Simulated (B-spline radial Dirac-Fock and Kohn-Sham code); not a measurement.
**Electron momentum distribution of Cf³⁺: Compton profiles**

System: Cf³⁺, configuration [Rn] 5f8 7p1 (not the ground configuration).

The computed values come from a radial atomic solver: the impulse approximation on Dirac-Fock densities. pz is in atomic units of momentum; subshell profiles are per electron, for a selection of subshells; open shells are spread over both j values by their weights.

| pz | J total | J 5p1/2 | J 6p1/2 | J 7p3/2 |
| --- | --- | --- | --- | --- |
| 0 | 10.09 | 0.135 | 0.322 | 0.875 |
| 0.15 | 10.06 | 0.135 | 0.321 | 0.866 |
| 0.22 | 9.996 | 0.135 | 0.321 | 0.837 |
| 0.32 | 9.835 | 0.135 | 0.320 | 0.740 |
| 0.46 | 9.463 | 0.135 | 0.315 | 0.511 |
| 0.68 | 8.742 | 0.135 | 0.296 | 0.177 |
| 0.99 | 7.825 | 0.133 | 0.240 | 0.0496 |
| 1.5 | 6.552 | 0.126 | 0.121 | 0.0340 |
| 2.1 | 5.550 | 0.109 | 0.0377 | 0.00670 |
| 3.1 | 4.265 | 0.0662 | 0.0185 | 0.00286 |
| 4.6 | 2.762 | 0.0204 | 0.00977 | 0.000950 |
| 6.7 | 1.912 | 0.0107 | 0.00206 | 0.000283 |
| 9.9 | 1.203 | 0.00581 | 0.00135 | 0.000120 |
| 14 | 0.6737 | 0.00123 | 0.000251 | 3.05e-05 |
| 21 | 0.3104 | 0.000833 | 0.000162 | 1.53e-05 |
| 31 | 0.1298 | 0.000123 | 2.41e-05 | 2.26e-06 |
| 46 | 0.04725 | 6.25e-05 | 1.17e-05 | 1.71e-06 |
| 67 | 0.01686 | 3.24e-05 | 6.09e-06 | < 1e-6 |
| 98 | 0.005946 | 8.19e-06 | 1.54e-06 | < 1e-6 |
| 140 | 0.002118 | 1.74e-06 | < 1e-6 | < 1e-6 |

J(0) = 10.09. The 6p3/2 subshell gives the largest part, 15 %.

Mean momentum ⟨p⟩ by subshell (a.u.): 1s1/2 127, 2s1/2 44.8, 2p1/2 57.8, 2p3/2 44.5, 3s1/2 21.9, 3p1/2 26.1, 3p3/2 22.1, 3d3/2 26.5, 3d5/2 25.4, 4s1/2 11.8, 4p1/2 13.3, 4p3/2 11.7, 4d3/2 13.2, 4d5/2 12.7, 4f5/2 14.0, 4f7/2 13.8, 5s1/2 6.05, 5p1/2 6.53, 5p3/2 5.76, 5d3/2 5.91, 5d5/2 5.69, 5f5/2 4.79, 5f7/2 4.68, 6s1/2 2.63, 6p1/2 2.71, 6p3/2 2.29, 7p1/2 0.977, 7p3/2 0.900.
